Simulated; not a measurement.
Isolated molecules relaxed with PBE0-D4/def2-TZVP; ΔE leaves out vibrations. CBS: MP2 limit from def2 TZ/QZ plus the TZ coupled-cluster correction, frozen cores. This one scheme is used for every species. DFT in def2-TZVPP. One conformer a species, not always the lowest.

Consider the formal exchange of groups at a C–C bond: `C=CC(=O)O` + `CCc1ccccc1` → `CCc1cccc(C(=O)O)c1` + `C=C`.

`C=CC(=O)O`:

Z-matrix (Å, degrees):
```
C
C 1 1.327
H 1 1.084 2 121.1
H 1 1.083 2 121.2 3 -180.0
C 2 1.474 1 124.1 3 180.0
H 2 1.083 1 122.2 3 -0.0
O 5 1.345 2 113.8 1 0.0
O 5 1.204 2 123.7 1 -180.0
H 7 0.967 5 106.1 2 -180.0
```

`CCc1ccccc1`:

Cartesian coordinates in Å:
```
C 1.139 -1.511 -1.685
C 1.312 -0.089 -1.161
C 0.288 0.263 -0.121
C 0.523 0.009 1.227
C -0.439 0.291 2.184
C -1.658 0.834 1.808
C -1.905 1.095 0.468
C -0.938 0.811 -0.485
H 0.153 -1.642 -2.136
H 1.893 -1.748 -2.439
H 1.229 -2.238 -0.874
H 2.315 0.024 -0.737
H 1.243 0.617 -1.994
H 1.477 -0.411 1.529
H -0.234 0.090 3.230
H -2.410 1.059 2.555
H -2.852 1.525 0.164
H -1.137 1.021 -1.532
```

`CCc1cccc(C(=O)O)c1`:

Cartesian coordinates in Å:
```
C -2.392 -0.718 -1.592
C -0.893 -0.771 -1.867
C -0.103 0.011 -0.859
C 0.170 1.362 -1.055
C 0.862 2.101 -0.106
C 1.293 1.499 1.061
C 1.029 0.150 1.273
C 1.509 -0.460 2.533
O 2.112 0.127 3.394
O 1.204 -1.766 2.639
C 0.336 -0.585 0.317
H -2.949 -1.294 -2.335
H -2.621 -1.126 -0.604
H -2.757 0.311 -1.616
H -0.557 -1.812 -1.862
H -0.691 -0.381 -2.869
H -0.161 1.841 -1.971
H 1.068 3.151 -0.283
H 1.837 2.050 1.818
H 1.562 -2.054 3.490
H 0.142 -1.636 0.494
```

`C=C`:

Z-matrix (Å, degrees):
```
C
C 1 1.323
H 1 1.085 2 121.7
H 1 1.085 2 121.7 3 -180.0
H 2 1.085 1 121.7 3 -0.0
H 2 1.085 1 121.7 3 -180.0
```

```csv
species,BLYP-D4 energy (Eh)
`C=CC(=O)O`,-267.22692
`CCc1ccccc1`,-310.87182
`CCc1cccc(C(=O)O)c1`,-499.51850
`C=C`,-78.58174
```

(1) Work out ΔE.

Largest T1 diagnostic among the species: 0.015.

## Answers

(1) ΔE = (-499.51850) + (-78.58174) − (-267.22692) − (-310.87182) = -0.00150 Eh = -3.9 kJ/mol. CCSD(T)/CBS gives -4.1 kJ/mol.

The D4 term adds −4.2 kJ/mol with B3LYP and −2.8 kJ/mol with PBE0; it sums over pairs of atoms, weighted by their polarisabilities, and B3LYP, whose exchange is more repulsive, gets the larger term. In def2-TZVPP, CCSD(T) changes the Hartree–Fock value by −7.3 kJ/mol (the triples alone add −1.7 kJ/mol) and MP2 changes it by −8.8 kJ/mol. Leaving LDA and LC-ωPBE aside and taking each functional with its dispersion term where it has one, the values, not all of them listed here, spread over 2.4 kJ/mol, from B97M-V to B2PLYP. LDA lies −4.0 kJ/mol from PBE without D4.

B3LYP here is the variant with VWN-RPA as its local correlation; programs differ in this.

Wall-clock times of runs on species here (6 to 21 atoms): LC-wPBE/def2-TZVPP single point (4 runs), 0.65 to 12 s each on 2 to 4 threads, plus one NVIDIA H100 GPU for 2 of the runs; PBE0-D4/def2-TZVPP single point (4 runs), 0.5 to 10 s each on 2 to 4 threads, plus one NVIDIA H100 GPU for 2 of the runs; BLYP-D4/def2-TZVPP single point (4 runs), 0.5 to 7 s each on 2 to 4 threads, plus one NVIDIA H100 GPU for 2 of the runs; PBE0-D4/def2-TZVP relaxation (4 runs), 2.9 to 29 s each on 2 to 4 threads, plus one NVIDIA H100 GPU for 2 of the runs; CCSD(T)/def2-TZVPP single point (4 runs), 2.7 to 51 s each on 2 to 4 threads, plus one NVIDIA H100 GPU for 2 of the runs; PBE0-D4/def2-TZVP vibrational analysis (2 runs), 12 to 27 s each on 2 to 4 threads. They ran on AMD EPYC 7R13 or AMD EPYC 9R45 (where recorded). Some hosts and some GPUs were shared, and the program was a development build.
